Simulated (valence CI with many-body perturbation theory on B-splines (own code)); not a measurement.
Bh LXXVII: calculated level list

Calculated by valence CI with perturbative core correlation (CI+MBPT): three valence electrons over a frozen Dirac-Fock core [Ar] 3d10, a basis of 11 s, 11 p, 10 d, 8 f, 5 g, 2 h functions for each j, with the one-electron correlation potential Σ1 (screened to all orders), the two-electron term Σ2, the three-electron term Σ3, Breit, model QED; selected single and double excitations, second order for the rest, scaled by the run's own slope (own B-spline code, finite nucleus).

No measured spectrum was set against this ion. As an estimate, large intervals hold to a few tenths of a per cent, small ones and those within an open d or f shell to about a per cent.

Levels 136 to 169 of 169, with energies above the lowest level, (4s^2 4p1/2) J=1/2. "Leading %" is the weight of the configuration and term that name the level; weights of strongly mixed levels are sums over their largest components and can fall short. In the jj column 3d3/2^4 stands for four electrons in 3d with j = 3/2. Lifetimes count E1, E2, E3, M1 and M2 decay at the calculated energies, and are blank where another channel may lead or the interval is too uncertain; long ones can be off by a factor of two.

```
No.  Configuration  Term     J  E (eV)  Leading %  Lifetime                 Leading jj
136       4s.4d.4f   2P°   3/2  2665.5         34   43.2 fs      4s 4d3/2 4f5/2 (96 %)
137       4s.4d.4f   4D°   1/2  2667.3         49   39.4 fs      4s 4d3/2 4f5/2 (96 %)
138       4s.4d.4f   4F°   7/2  2685.4         34   53.7 fs      4s 4d3/2 4f7/2 (96 %)
139       4s.4d.4f   4G°   9/2  2685.8         31   48.6 fs      4s 4d3/2 4f7/2 (96 %)
140       4s.4d.4f   4P°   5/2  2691.3         34   52.4 fs      4s 4d3/2 4f7/2 (98 %)
141         4p.4d2   4D°   7/2  2695.5         23   87.8 fs       4p1/2 4d5/2^2 (53 %)
142       4s.4d.4f   4H°  11/2  2695.8         52   47.3 fs      4s 4d3/2 4f7/2 (93 %)
143         4p.4d2   2G°   9/2  2698.5         36    283 fs       4p1/2 4d5/2^2 (93 %)
144       4s.4d.4f   2F°   7/2  2698.9         16   59.9 fs      4s 4d3/2 4f7/2 (50 %)
145       4s.4d.4f   2H°   9/2  2699.8         59   50.4 fs      4s 4d3/2 4f7/2 (93 %)
146         4p.4d2   2D°   3/2  2701.1         28    254 fs       4p1/2 4d5/2^2 (92 %)
147         4p.4d2   2F°   5/2  2702.5         39    260 fs       4p1/2 4d5/2^2 (95 %)
148       4s.4d.4f   2F°   5/2  2704.2         34   41.6 fs      4s 4d3/2 4f7/2 (93 %)
149         4s2.5p   2P°   1/2  2707.9         99   27.5 fs          4s^2 5p1/2 (99 %)
150       4s.4d.4f   2P°   3/2  2709.9         40   40.9 fs      4s 4d3/2 4f7/2 (87 %)
151         4p.4d2   2P°   1/2  2716.6         69    290 fs       4p1/2 4d5/2^2 (97 %)
152       4s.4d.4f   4G°   9/2  2779.2         51    328 fs      4s 4d5/2 4f5/2 (98 %)
153       4s.4d.4f   4G°   7/2  2779.6         32    303 fs      4s 4d5/2 4f5/2 (98 %)
154       4s.4d.4f   4D°   5/2  2781.5         40    299 fs      4s 4d5/2 4f5/2 (98 %)
155       4s.4p.5s   4P°   1/2  2783.4         83   13.5 fs         4s 4p1/2 5s (99 %)
156       4s.4d.4f   4D°   3/2  2785.7         46    291 fs      4s 4d5/2 4f5/2 (98 %)
157       4s.4d.4f   2H°  11/2  2789.3         46    307 fs      4s 4d5/2 4f5/2 (91 %)
158       4s.4d.4f   4P°   1/2  2789.6         79    252 fs      4s 4d5/2 4f5/2 (99 %)
159       4s.4d.4f   2G°   7/2  2791.9         62    270 fs      4s 4d5/2 4f5/2 (94 %)
160       4s.4p.5s   4P°   3/2  2795.6         57   12.3 fs         4s 4p1/2 5s (99 %)
161       4s.4d.4f   2F°   5/2  2796.6         55    287 fs      4s 4d5/2 4f5/2 (97 %)
162       4s.4d.4f   2D°   3/2  2800.1         52    249 fs      4s 4d5/2 4f5/2 (92 %)
163       4s.4d.4f   2H°   9/2  2802.1         68    262 fs      4s 4d5/2 4f5/2 (95 %)
164       4s.4p.5s   2P°   1/2  2805.0         89   14.5 fs         4s 4p1/2 5s (94 %)
165       4s.4d.4f   2P°   1/2  2806.7         68    127 fs      4s 4d5/2 4f5/2 (92 %)
166       4p.4d.4f    4I   9/2  2809.2         59   4.80 ps  4p1/2 4d3/2 4f5/2 (100 %)
167       4s.4d.4f   4H°  13/2  2810.8        100    622 fs     4s 4d5/2 4f7/2 (100 %)
168       4s.4d.4f   4F°   9/2  2816.1         63    446 fs      4s 4d5/2 4f7/2 (99 %)
169       4p.4d.4f    4G   5/2  2824.1         42    264 fs   4p1/2 4d3/2 4f5/2 (99 %)
```

Where two levels of one J and parity lie close, their mixing, g and order are uncertain.

The run behind this took 2.6 min of wall time on one thread of Arm Neoverse N1. The host was shared with other jobs.
